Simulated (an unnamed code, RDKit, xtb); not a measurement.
System: C3H6O (charge 0, singlet). SMILES: [C@H]1(OC1)C

Atoms: C1, C2, C3, O4, H5, H6, H7, H8, H9, H10. Bonds: C1-C2, C1-H5, C1-H6, C1-H7, C2-C3, C2-O4, C2-H8, C3-O4, C3-H9, C3-H10.

Optimised bond lengths (Å) and angles (degrees) at several levels: GFN-FF with xtb; MMFF94 with RDKit; UFF with RDKit; GFN1-xTB with xtb; GFN2-xTB with xtb; B3LYP-D3(BJ)/def2-TZVP with the unnamed code.

```tsv
coordinate	GFN-FF	MMFF94	UFF	GFN1-xTB	GFN2-xTB	B3LYP-D3(BJ)/def2-TZVP
C1-C2	1.515	1.487	1.525	1.512	1.507	[?]
C1-H5	1.090	1.094	1.110	1.090	1.088	[?]
C1-H6	1.091	1.094	1.110	1.090	1.088	[?]
C1-H7	1.090	1.095	1.112	1.089	1.087	[?]
C2-C3	1.522	1.505	1.480	1.463	1.464	1.463
C2-O4	1.417	1.431	1.408	1.400	1.398	[?]
C2-H8	1.097	1.081	1.110	1.092	1.089	[?]
C3-O4	1.405	1.436	1.410	1.402	1.399	[?]
C2-C1-H5	111.1	110.2	109.2	109.9	110.1	[?]
C2-C1-H6	111.4	110.1	109.2	110.0	109.8	[?]
```

**Question.** Complete the blanks.

**Answer.** 
- C1-C2, B3LYP-D3(BJ)/def2-TZVP: 1.501
- C1-H5, B3LYP-D3(BJ)/def2-TZVP: 1.092
- C1-H6, B3LYP-D3(BJ)/def2-TZVP: 1.093
- C1-H7, B3LYP-D3(BJ)/def2-TZVP: 1.091
- C2-O4, B3LYP-D3(BJ)/def2-TZVP: 1.433
- C2-H8, B3LYP-D3(BJ)/def2-TZVP: 1.088
- C3-O4, B3LYP-D3(BJ)/def2-TZVP: 1.431
- C2-C1-H5, B3LYP-D3(BJ)/def2-TZVP: 110.6
- C2-C1-H6, B3LYP-D3(BJ)/def2-TZVP: 110.5
